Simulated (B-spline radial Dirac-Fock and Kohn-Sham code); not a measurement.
# Atomic SCF run for Pa

ΔSCF core binding energies without Breit or QED terms, calculated with a B-spline atomic structure program. Keys: rel is the Hamiltonian (dirac, or spin-free x2c and nr, where L3 and M5 stand for the whole 2p and 3d shells), method is hf or an exchange,correlation pair (spin-unpolarised, also for the hole states), nuc the nuclear model, radius_factor scales its radius, rmax is the box in bohr, h the logarithmic mesh step, order the B-spline order, points the quadrature points per cell, c_factor scales the speed of light, and damp, ndamp, maxit and tol steer the iteration. The run stops when the commutator error falls below 10·tol·max(1, Z/10), or the numerical noise floor, and the energy has settled to about 1e-8 Ha; the virial ratio is −V/T.

Input (task.json):

```json
{"items": [{"Z": 91, "q": 0, "cfg": [[1, 0, 2], [2, 0, 2], [2, 1, 6], [3, 0, 2], [3, 1, 6], [3, 2, 10], [4, 0, 2], [4, 1, 6], [4, 2, 10], [4, 3, 14], [5, 0, 2], [5, 1, 6], [5, 2, 10], [5, 3, 2], [6, 0, 2], [6, 1, 6], [6, 2, 1], [7, 0, 2]], "A": 231, "rrms": 5.6995, "do": "settings", "holes": ["K", "L3", "M5"],
  "settings": [{"rel": "dirac", "method": "hf", "nuc": "fermi", "radius_factor": 1.0, "rmax": 45.0, "h": 0.3, "order": 8, "points": 10, "c_factor": 0.3157, "maxit": 82, "damp": 0.5, "ndamp": 3, "tol": 1e-08}]}]}
```

Command: `python xray2_run.py task.json out`

Ground-state iterations:

```
iter   energy (Ha)        error
   1   -28992.04154314  1.04e+02
   2   -35576.89172484  1.93e+01
   3   -30502.15707867  4.00e+01
   4   -30778.01371264  8.08e+00
   5   -30796.81607059  5.43e+00
   6   -30801.46171012  8.77e-01
   7   -30801.17179648  1.15e-01
   8   -30801.72070200  3.93e-02
   9   -30801.78902814  8.79e-03
  10   -30801.78997520  3.58e-03
  11   -30801.78902867  8.10e-03
  12   -30801.79242648  3.22e-03
  13   -30801.79209361  3.54e-03
  14   -30801.79282176  9.34e-04
  15   -30801.79287380  1.63e-05
  18   -30801.79287382  3.42e-07
```

The ground state converged in 18 iterations, with total energy -30801.79287 Ha, virial ratio 1.11027 and highest orbital energy -1.22 eV. ΔSCF binding energies: K (1s) 47518.0 eV, L3 (2p3/2) 16242.0 eV, M5 (3d5/2) 2942.9 eV.

Question: One setting is unsound. Which, and why?

Answer: c_factor makes c so small that Zα exceeds 1, so any numbers that come out have no meaning. With the default settings (Dirac Hartree-Fock): The ground state converged in 12 iterations, with total energy -27274.23087 Ha, virial ratio 1.82281 and highest orbital energy -4.96 eV. ΔSCF binding energies: K (1s) 113306.5 eV, L3 (2p3/2) 16791.3 eV, M5 (3d5/2) 3453.2 eV.
